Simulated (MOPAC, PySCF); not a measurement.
[Ti(CH3)4], neutral singlet in the gas phase. 

Cartesian coordinates (Å):
```xyz
17

Ti    -0.0268    -0.0665    -0.0555
C     -2.0885    -0.1135     0.1306
H     -2.3703    -0.4805     1.1429
H     -2.5217    -0.7940    -0.6364
H     -2.5045     0.9087    -0.0143
C      0.6458    -1.9057    -0.7288
H      1.6990    -2.0650    -0.4061
H      0.5966    -1.9424    -1.8401
H      0.0104    -2.7179    -0.3098
C      0.5105     1.4009    -1.4141
H      1.4761     1.1322    -1.8981
H      0.6253     2.3770    -0.8915
H     -0.2742     1.4981    -2.1975
C      0.8270     0.3478     1.7847
H      0.1458     0.9955     2.3808
H      1.7970     0.8748     1.6423
H      1.0063    -0.5996     2.3407
```
Charge 0, spin multiplicity 1.

All levels are single points at this geometry (BP86-D3(BJ)/def2-SVP); Pople sets use spherical d functions. Orbital energies aren't observables, and empty levels follow the basis.

PM6 in MOPAC gives dipole (D) = 0.01.

Problem. Estimate the dipole (D) from each of these levels: TPSSh-D3(BJ)/def2-TZVP in PySCF; B3LYP/3-21G in PySCF; B3LYP/6-311+G** (LANL2DZ on Ti) in PySCF; B3LYP/6-31G* (LANL2DZ on Ti) in PySCF; BP86/6-31G* (LANL2DZ on Ti) in PySCF; M06-2X/6-31G* (LANL2DZ on Ti) in PySCF; SVWN5/6-31G* (LANL2DZ on Ti) in PySCF; PM7 in MOPAC.

Solution. 
| level | dipole (D) |
|---|---|
| TPSSh-D3(BJ)/def2-TZVP in PySCF | 0.00 |
| B3LYP/3-21G in PySCF | 0.00 |
| B3LYP/6-311+G** (LANL2DZ on Ti) in PySCF | 0.00 |
| B3LYP/6-31G* (LANL2DZ on Ti) in PySCF | 0.00 |
| BP86/6-31G* (LANL2DZ on Ti) in PySCF | 0.00 |
| M06-2X/6-31G* (LANL2DZ on Ti) in PySCF | 0.00 |
| SVWN5/6-31G* (LANL2DZ on Ti) in PySCF | 0.00 |
| PM7 in MOPAC | 0.00 |
